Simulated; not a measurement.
SiEtMe3 (C5H14Si). Total charge 0; singlet. Geometry PBE-D4/def2-SVP; atoms count from 1.

```xyz
20

C     0.841    0.257    1.231
C     0.707    1.766    1.486
C     0.461    0.506   -1.842
C    -1.976   -0.097   -0.033
C     0.205   -2.256   -0.462
Si   -0.119   -0.397   -0.279
H     1.911   -0.017    1.095
H     0.500   -0.316    2.123
H     1.282    2.095    2.377
H     1.076    2.361    0.624
H    -0.350    2.062    1.654
H     0.250    1.595   -1.785
H    -0.053    0.113   -2.744
H     1.554    0.381   -1.995
H    -2.559   -0.477   -0.898
H    -2.202    0.985    0.073
H    -2.347   -0.612    0.877
H    -0.121   -2.811    0.443
H     1.285   -2.462   -0.615
H    -0.345   -2.675   -1.331
```

Estimate the Mulliken populations from the PBE0/def2-TZVP orbitals of the program.


```
atom  charge (e)
  C1       -0.28
  C2       -0.39
  C3       -0.50
  C4       -0.49
  C5       -0.48
 Si6        0.35
  H7        0.11
  H8        0.11
  H9        0.13
 H10        0.12
 H11        0.12
 H12        0.13
 H13        0.13
 H14        0.13
 H15        0.13
 H16        0.13
 H17        0.13
 H18        0.13
 H19        0.13
 H20        0.13
```
Mulliken values depend strongly on the basis.

And the Mayer bond orders between heavy atoms (over 0.3)?

C1–C2 0.99 (1.54 Å); C1–Si6 0.98 (1.91 Å); C3–Si6 0.99 (1.90 Å); C4–Si6 0.99 (1.90 Å); C5–Si6 1.01 (1.90 Å).
